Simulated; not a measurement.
```yaml
crystal:
  periodic: [false, false, false]
  atoms:
    - {symbol: Cr, position_ang: [0.219621, -0.027907, 0.021229]}
    - {symbol: N, position_ang: [0.365616, -0.132072, 2.294200]}
    - {symbol: C, position_ang: [-0.022262, 1.212019, 2.956040]}
    - {symbol: C, position_ang: [-0.555845, -1.246453, 2.851967]}
    - {symbol: C, position_ang: [1.863157, -0.478024, 2.527757]}
    - {symbol: C, position_ang: [2.802438, 0.378625, 1.561438]}
    - {symbol: N, position_ang: [2.470568, 0.092900, 0.068110]}
    - {symbol: C, position_ang: [3.107654, -1.235961, -0.414553]}
    - {symbol: C, position_ang: [2.978922, 1.238507, -0.845674]}
    - {symbol: H, position_ang: [0.073352, 1.133134, 4.110866]}
    - {symbol: H, position_ang: [-1.117348, 1.458678, 2.686729]}
    - {symbol: H, position_ang: [0.634474, 2.073464, 2.566814]}
    - {symbol: H, position_ang: [-0.435171, -1.331027, 4.003755]}
    - {symbol: H, position_ang: [-0.302170, -2.248279, 2.345292]}
    - {symbol: H, position_ang: [-1.649606, -0.982070, 2.597280]}
    - {symbol: H, position_ang: [1.989988, -1.606581, 2.311523]}
    - {symbol: H, position_ang: [2.158393, -0.300791, 3.638783]}
    - {symbol: H, position_ang: [3.921514, 0.153778, 1.781749]}
    - {symbol: H, position_ang: [2.638766, 1.509019, 1.741455]}
    - {symbol: H, position_ang: [4.264770, -1.142039, -0.408236]}
    - {symbol: H, position_ang: [2.742549, -1.448067, -1.487869]}
    - {symbol: H, position_ang: [2.774907, -2.116694, 0.246304]}
    - {symbol: H, position_ang: [4.136810, 1.303523, -0.798865]}
    - {symbol: H, position_ang: [2.644951, 1.015965, -1.927129]}
    - {symbol: H, position_ang: [2.509267, 2.237003, -0.519012]}
    - {symbol: O, position_ang: [-1.825213, -0.057582, 0.084107]}
    - {symbol: C, position_ang: [-2.612072, 0.948945, -0.343169]}
    - {symbol: C, position_ang: [-4.092885, 0.464391, -0.691151]}
    - {symbol: F, position_ang: [-4.724487, -0.042695, 0.466065]}
    - {symbol: F, position_ang: [-4.060814, -0.570320, -1.642109]}
    - {symbol: F, position_ang: [-4.894469, 1.503776, -1.197342]}
    - {symbol: C, position_ang: [-2.238369, 2.364466, -0.470437]}
    - {symbol: C, position_ang: [-0.870815, 2.810804, -0.185718]}
    - {symbol: C, position_ang: [-0.524516, 4.361912, -0.081525]}
    - {symbol: F, position_ang: [0.589670, 4.686264, -0.880605]}
    - {symbol: F, position_ang: [-0.181812, 4.687740, 1.256502]}
    - {symbol: F, position_ang: [-1.593140, 5.187937, -0.463442]}
    - {symbol: O, position_ang: [0.197203, 2.026212, 0.060354]}
    - {symbol: H, position_ang: [-3.033437, 3.131001, -0.766442]}
    - {symbol: O, position_ang: [0.319858, -2.061319, 0.023892]}
    - {symbol: C, position_ang: [-0.310115, -2.824242, -0.921343]}
    - {symbol: C, position_ang: [-0.471160, -4.333295, -0.472289]}
    - {symbol: F, position_ang: [-1.163077, -4.426848, 0.761163]}
    - {symbol: F, position_ang: [0.797465, -4.932181, -0.264347]}
    - {symbol: F, position_ang: [-1.163218, -5.114826, -1.413148]}
    - {symbol: C, position_ang: [-0.806330, -2.349740, -2.212376]}
    - {symbol: C, position_ang: [-0.562446, -0.966991, -2.654899]}
    - {symbol: C, position_ang: [-1.276434, -0.381386, -3.943985]}
    - {symbol: F, position_ang: [-2.140536, 0.684893, -3.586060]}
    - {symbol: F, position_ang: [-2.045120, -1.344439, -4.624672]}
    - {symbol: F, position_ang: [-0.338771, 0.145778, -4.857927]}
    - {symbol: O, position_ang: [0.223615, -0.053319, -2.012647]}
    - {symbol: H, position_ang: [-1.413893, -3.055595, -2.876408]}
basis:
  gaussian: {orbitals: STO-3G}
magnetization: {spin_polarized: true, initial_magnetization: 4}
hamiltonian: {xc: {name: PBE0}}
output: {forces: true}
```

```sh
$ dft run in.yaml --threads 2 --pin off --events-out ev --progress --plain --max-ram 22528MiB --backend cuda --devices 0, --max-vram 18GiB
```

It prints (some lines left out):

```
Functional definition: PBE0
3050 factors; integrals over basis functions are off by at most 1.3e-4 eV
mean field evaluation 1: about -87781.2490 eV, gradient 9.7e1 eV
mean field evaluation 2: about -86791.8786 eV, gradient 2.8e2 eV
mean field evaluation 4: about -87787.0081 eV, gradient 8.9e1 eV
mean field evaluation 8: about -87856.4126 eV, gradient 6.2e1 eV
mean field evaluation 16: about -87892.2083 eV, gradient 6.6e-3 eV
mean field evaluation 32: about -87892.1183 eV, gradient 2.3e-5 eV
mean field -87892.20833169 eV, -3229.9790807110 hartree, gradient 5.7e-5 eV, S^2 6.056543; 3 other end points of the search recorded, 0 dependent functions left out
reference -87892.20836480 eV, -3229.9790819279 hartree; 148, 144 occupied and 58, 62 virtual orbitals, 3050 factors
Total energy: -87892.20836480 eV, -3229.9790819279 hartree
Atom 0 force    -1.816826    -0.308814    -2.134674 eV/Å
Atom 1 force    -0.021156     0.153131    -1.420783 eV/Å
Atom 2 force    -0.367211     0.725851     0.842599 eV/Å
Atom 3 force    -0.498360    -0.525433     0.680995 eV/Å
Atom 4 force     0.435435    -0.688761     0.897330 eV/Å
Atom 5 force     0.961967     0.665087     0.379162 eV/Å
Atom 6 force    -1.351471    -0.123267     0.059373 eV/Å
Atom 7 force     0.722019    -0.614989    -0.388868 eV/Å
Atom 8 force     0.650382     0.513363    -0.475287 eV/Å
Atom 9 force    -0.121442     0.153176    -1.991903 eV/Å
Atom 10 force     1.812012    -0.565637     0.411370 eV/Å
Atom 11 force    -0.937222    -1.523316     0.533274 eV/Å
Atom 12 force    -0.199828     0.121535    -1.990153 eV/Å
Atom 13 force    -0.230817     1.627857     0.631397 eV/Å
Atom 14 force     1.846926    -0.289503     0.375916 eV/Å
Atom 15 force    -0.268874     1.854007     0.248291 eV/Å
Atom 16 force    -0.447333    -0.176136    -1.901149 eV/Å
Atom 17 force    -1.909202     0.248778    -0.313403 eV/Å
Atom 18 force     0.163248    -1.861405    -0.348687 eV/Å
Atom 19 force    -1.979247    -0.197490     0.015627 eV/Å
Atom 20 force     0.579052     0.500329     1.753954 eV/Å
Atom 21 force     0.432905     1.540591    -0.927979 eV/Å
Atom 22 force    -1.986101    -0.084583    -0.085129 eV/Å
Atom 23 force     0.499653     0.227120     1.811669 eV/Å
Atom 24 force     0.608672    -1.655287    -0.357879 eV/Å
Atom 25 force     1.418682     0.798013    -0.486169 eV/Å
Atom 26 force     1.790474     1.177674     0.174676 eV/Å
Atom 27 force    -0.465253     0.051575     0.044383 eV/Å
Atom 28 force     0.224266     0.205499    -0.473548 eV/Å
Atom 29 force    -0.002497     0.415933     0.352229 eV/Å
Atom 30 force     0.415743    -0.424097     0.233538 eV/Å
Atom 31 force     0.386288    -0.336211     0.254194 eV/Å
Atom 32 force    -1.157109    -1.887854    -0.192406 eV/Å
Atom 33 force     0.037348     0.429730     0.103449 eV/Å
Atom 34 force    -0.431319    -0.132138     0.311178 eV/Å
Atom 35 force    -0.177054    -0.155334    -0.662033 eV/Å
Atom 36 force     0.417524    -0.410152     0.155500 eV/Å
Atom 37 force    -0.599156    -1.303817    -0.160626 eV/Å
Atom 38 force     1.324676    -1.279039     0.513216 eV/Å
Atom 39 force    -0.634765     1.458862    -0.426456 eV/Å
Atom 40 force    -0.186783     1.909079    -1.109692 eV/Å
Atom 41 force    -0.000679    -0.376819     0.108522 eV/Å
Atom 42 force     0.338156     0.064952    -0.586372 eV/Å
Atom 43 force    -0.603203     0.247301    -0.101423 eV/Å
Atom 44 force     0.292048     0.377061     0.375339 eV/Å
Atom 45 force     0.228464     0.351386     0.342627 eV/Å
Atom 46 force     0.258414    -1.280226     1.760178 eV/Å
Atom 47 force    -0.215021     0.101001    -0.355226 eV/Å
Atom 48 force     0.454694    -0.603095    -0.180343 eV/Å
Atom 49 force     0.352715     0.389797     0.328122 eV/Å
Atom 50 force    -0.367898    -0.208682     0.326673 eV/Å
Atom 51 force    -0.685277    -0.469467     1.956521 eV/Å
Atom 52 force     1.009345     1.172869     1.088886 eV/Å
Dipole moment:     1.704057     0.266403     1.735485 e Å
```

Run time 24 s (2 threads of AMD EPYC 7R13 on a shared host and a share (18 GiB) of an NVIDIA H100 80GB HBM3), peak host memory 2.2 GiB.
